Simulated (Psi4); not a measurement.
HF2O (SMILES F[OH+]F), charge +1, singlet, geometry from GFN2-xTB.

Psi4 was given this input:
```
memory 2 GB

molecule {
1 1
F    -0.02102198    1.09099780   -0.29497178
O     0.15918872    0.00284033    0.49466221
F    -0.05000597   -1.09574117   -0.27308818
H    -0.63425824    0.01996772    1.15524200
}

set {
  basis 6-31g**
}

energy('wb97x')
print_variables()
```

Question: What does this run give for the nuclear repulsion energy, total energy, number of basis functions?

Answer: 
```
Item                             Result
-------------------------  ------------
nuclear repulsion energy     84.8759 Eh
total energy               -274.7733 Eh
number of basis functions            50
```
